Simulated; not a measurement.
The einsteinium ion Es+, 98 electrons, occupied as [Rn] 5f11 7s1.

All-electron calculation, scalar-relativistic Kohn-Sham, Slater X-alpha with alpha = 0.715, spin-polarised, spherical densities, point nucleus; open shells are filled with parallel spins first (spin-orbit coupling, left out, can overturn this in heavy ions). Program: a radial shooting solver on a logarithmic mesh with Libxc functionals.

Energy parts (hartree):
| part | energy |
|---|---|
| total | -33841.4041 |
| kinetic | 41339.1549 |
| electron-nucleus | -87074.3800 |
| Hartree | 12445.2137 |
| exchange | -551.3927 |

Orbitals (lengths in bohr, moments of r in powers of bohr; r(90%) holds 90 % of the orbital's charge):
orbital,occ.,eigenvalue (hartree),<r>,r(90%)
1s up,1,-5121.575,0.01217,0.0227
1s down,1,-5121.575,0.01217,0.0227
2s up,1,-986.1897,0.05105,0.0801
2s down,1,-986.1886,0.05105,0.0801
2p up,3,-794.8129,0.04872,0.0799
2p down,3,-794.8118,0.04872,0.0799
3s up,1,-254.9459,0.1320,0.194
3s down,1,-254.9300,0.1320,0.194
3p up,3,-202.7766,0.1382,0.207
3p down,3,-202.7599,0.1382,0.207
3d up,5,-162.9322,0.1262,0.195
3d down,5,-162.9185,0.1262,0.195
4s up,1,-67.80567,0.2837,0.405
4s down,1,-67.79366,0.2837,0.405
4p up,3,-50.83173,0.3092,0.446
4p down,3,-50.82046,0.3092,0.446
4d up,5,-35.66011,0.3195,0.471
4d down,5,-35.64763,0.3195,0.471
4f up,7,-20.20858,0.3096,0.475
4f down,7,-20.19142,0.3096,0.475
5s up,1,-15.71457,0.5765,0.812
5s down,1,-15.66192,0.5759,0.811
5p up,3,-10.28037,0.6543,0.929
5p down,3,-10.21502,0.6535,0.928
5d up,5,-5.10906,0.7570,1.10
5d down,5,-5.03412,0.7562,1.10
6s up,1,-2.40754,1.271,1.81
6s down,1,-2.33814,1.275,1.82
6p up,3,-1.15873,1.625,2.37
6p down,3,-1.10253,1.630,2.37
5f up,7,-0.43492,1.143,1.85
5f down,4,-0.36049,1.153,1.88
7s up,1,-0.35847,3.498,5.06
7s down,0,-0.29118,3.514,5.15

The highest occupied level is 7s up at -9.755 eV. Summed over all electrons, <r^2> = 67.44 bohr^2, which gives a Langevin (diamagnetic) susceptibility term of -53.4 x 10^-6 cm^3/mol. For comparison, the ionisation energy in NIST's Atomic Spectra Database is 12.2 eV (semi-empirical). In exact Kohn-Sham theory the highest level is minus the ionisation energy, but local and semilocal functionals leave it too shallow, through self-interaction and a potential that decays too fast; potentials with the right tail come closer. The density falls to 0.001 e/bohr^3 at r = 4.37 bohr. Spin moment in Bohr magnetons: 4.

The run behind this needed 0.48 s (wall time) on one thread (processor not recorded).
